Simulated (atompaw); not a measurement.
Logarithmic derivatives: rhenium (Re), PAW (atompaw)

* Element: rhenium (Re)
* Generator: atompaw 4.2.0.5
* Type: PAW
* Functional: PBE
* Relativity: scalar-relativistic
* Frozen core: [Kr] 4d10
* Valence charge: 29
* Reference configuration: 4f13.5 5s2 5p6 5d5.5 6s2 6p0
* Partial waves: 5s (bound); 6s (bound); 5p (bound); 6p (bound, empty); 5d (bound); 5d channel at 3.05 Ry; 4f (bound); 4f channel at -2.45 Ry
* Local potential: ultrasoft scheme with l = 4 at 0 Ry, radius 1.55 bohr
* Core correction: smooth core density matched at 1.45 bohr
* Augmentation charge: besselshape compensation charge, radius 1.65 bohr; PAW radius 1.90 bohr; waves and projectors: bloechl

The phase is arctan(r·u′/u) with u = r·R(r), unwrapped; energies in Ry, scanned from -8 to 5 Ry. A pole is an energy at which the radial function vanishes at the test radius. The pseudo phase is shifted by a multiple of π to meet the all-electron one at the reference energy, and phase errors are pseudo minus all-electron; the curves can meet again beyond the range given. Levels narrower than the energy grid can be missing from the lists of poles.

```json
{"channel": "s", "radius (bohr)": "1.91", "reference energy (Ry)": "-0.44", "poles, all-electron": "-6.10", "poles, pseudo": "-6.10", "unbroken range about the reference energy with phases within 0.05 rad": "the whole range", "phase error 1 Ry above the reference energy (rad)": "-0.003"}
{"channel": "p", "radius (bohr)": "1.91", "reference energy (Ry)": "-0.10", "poles, all-electron": "-2.83", "poles, pseudo": "-2.83", "unbroken range about the reference energy with phases within 0.05 rad": "the whole range", "phase error 1 Ry above the reference energy (rad)": "-0.000"}
{"channel": "d", "radius (bohr)": "1.91", "reference energy (Ry)": "-0.43", "poles, all-electron": "1.67", "poles, pseudo": "1.67", "unbroken range about the reference energy with phases within 0.05 rad": "the whole range", "phase error 1 Ry above the reference energy (rad)": "-0.000"}
{"channel": "f", "radius (bohr)": "1.91", "reference energy (Ry)": "-3.45", "poles, all-electron": "-3.42", "poles, pseudo": "-3.42", "unbroken range about the reference energy with phases within 0.05 rad": "below 2.0", "phase error 1 Ry above the reference energy (rad)": "+0.000"}
```

Phases in the p channel:

| E (Ry) | all-electron | pseudo |
| --- | --- | --- |
| -8.00 | 1.344 | 1.343 |
| -7.76 | 1.337 | 1.337 |
| -7.52 | 1.330 | 1.330 |
| -7.28 | 1.323 | 1.322 |
| -7.04 | 1.314 | 1.313 |
| -6.80 | 1.304 | 1.303 |
| -6.56 | 1.292 | 1.292 |
| -6.32 | 1.278 | 1.278 |
| -6.08 | 1.262 | 1.262 |
| -5.84 | 1.242 | 1.242 |
| -5.60 | 1.217 | 1.216 |
| -5.36 | 1.184 | 1.183 |
| -5.12 | 1.138 | 1.138 |
| -4.88 | 1.070 | 1.070 |
| -4.64 | 0.959 | 0.958 |
| -4.40 | 0.746 | 0.746 |
| -4.16 | 0.270 | 0.270 |
| -3.92 | -0.551 | -0.552 |
| -3.68 | -1.098 | -1.098 |
| -3.44 | -1.341 | -1.341 |
| -3.20 | -1.465 | -1.465 |
| -2.96 | -1.540 | -1.540 |
| -2.72 | -1.591 | -1.591 |
| -2.48 | -1.629 | -1.629 |
| -2.24 | -1.659 | -1.659 |
| -2.00 | -1.684 | -1.684 |
| -1.76 | -1.705 | -1.705 |
| -1.52 | -1.725 | -1.725 |
| -1.28 | -1.743 | -1.743 |
| -1.04 | -1.760 | -1.760 |
| -0.80 | -1.778 | -1.778 |
| -0.56 | -1.795 | -1.795 |
| -0.32 | -1.813 | -1.813 |
| -0.08 | -1.831 | -1.831 |
| 0.16 | -1.851 | -1.851 |
| 0.40 | -1.872 | -1.872 |
| 0.64 | -1.896 | -1.896 |
| 0.88 | -1.922 | -1.922 |
| 1.12 | -1.952 | -1.952 |
| 1.36 | -1.986 | -1.986 |
| 1.60 | -2.026 | -2.027 |
| 1.84 | -2.074 | -2.075 |
| 2.08 | -2.131 | -2.133 |
| 2.32 | -2.202 | -2.206 |
| 2.56 | -2.292 | -2.297 |
| 2.80 | -2.406 | -2.415 |
| 3.04 | -2.553 | -2.568 |
| 3.28 | -2.741 | -2.763 |
| 3.52 | -2.970 | -3.002 |
| 3.76 | -3.227 | -3.268 |
| 4.00 | -3.481 | -3.526 |
| 4.24 | -3.705 | -3.749 |
| 4.48 | -3.886 | -3.927 |
| 4.72 | -4.028 | -4.065 |
| 4.96 | -4.138 | -4.171 |

Timing: the atompaw run behind this took 9.2 s of wall time on one thread (processor not recorded).
